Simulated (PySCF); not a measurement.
C₃H₇O (SMILES C[C](C)O), doublet, at a GFN2-xTB geometry.

The PySCF input:
```python
from pyscf import gto, scf, dft

mol = gto.Mole()
mol.atom = '''
    C     1.308612   -0.668082    0.052672
    C    -0.002269   -0.005917   -0.173843
    C    -1.270293   -0.627103    0.294917
    O     0.060232    1.371573   -0.290969
    H     1.538362   -0.772410    1.120951
    H     1.312213   -1.666400   -0.383086
    H     2.095429   -0.073487   -0.403560
    H    -2.131528   -0.199102   -0.221686
    H    -1.429941   -0.487379    1.374245
    H    -1.249572   -1.697379    0.103190
    H    -0.833119    1.730179   -0.304772
'''
mol.basis = '6-31g*'
mol.charge = 0
mol.spin = 1
mol.verbose = 4
mol.build()

mf = dft.UKS(mol)
mf.xc = 'pbe0'
mf.grids.atom_grid = (99, 590)
mf.grids.prune = None
mf.kernel()
```

### Question
Predict the number of basis functions from PySCF with PBE0/6-31G*.

### Answer
70

### Question
What HOMO energy does PBE0/6-31G* give?

### Answer
-4.08 eV

### Question
Give the <S^2> at the level PBE0/6-31G*.

### Answer
0.754

### Question
What dipole moment does PBE0/6-31G* give?

### Answer
1.49 D

These values belong to the state on which the SCF converged, which isn't shown to be the lowest.
